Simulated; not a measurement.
Species: the technetium ion Tc3+. Configuration: [Ar] 3d10 4s1 4p6 4d5 (not the ground configuration). Calculated with a radial shooting solver on a logarithmic mesh with Libxc functionals: Dirac Kohn-Sham, BP86, spin-unpolarised, spherical densities, point nucleus; open shells fill j = l - 1/2 first.

Unscreened Slater integrals over Kohn-Sham orbitals (hartree). Large and small components are both included.

integral           value
F0(4d5/2,4d5/2)  0.60626
F2(4d5/2,4d5/2)  0.30687
F4(4d5/2,4d5/2)  0.20171
F0(4d5/2,4d3/2)  0.60864
F2(4d5/2,4d3/2)  0.30802
G2(4d5/2,4d3/2)  0.30790
G4(4d5/2,4d3/2)  0.20239
F0(4d5/2,4p3/2)  0.67598
F2(4d5/2,4p3/2)  0.33547
G1(4d5/2,4p3/2)  0.42049
G3(4d5/2,4p3/2)  0.25762
F0(4d5/2,4p1/2)  0.68182
G3(4d5/2,4p1/2)  0.25510
F0(4d3/2,4d3/2)  0.61104
F2(4d3/2,4d3/2)  0.30921
F0(4d3/2,4p3/2)  0.67936
F2(4d3/2,4p3/2)  0.33802
G1(4d3/2,4p3/2)  0.42461
G3(4d3/2,4p3/2)  0.26020
F0(4d3/2,4p1/2)  0.68531
G1(4d3/2,4p1/2)  0.42136
F0(4p3/2,4p3/2)  0.77763
F2(4p3/2,4p3/2)  0.40943
F0(4p3/2,4p1/2)  0.78690
G2(4p3/2,4p1/2)  0.41343
F0(4p1/2,4p1/2)  0.79662

Cost: the calculation behind this took 0.14 s (wall time) on one thread (processor not recorded).
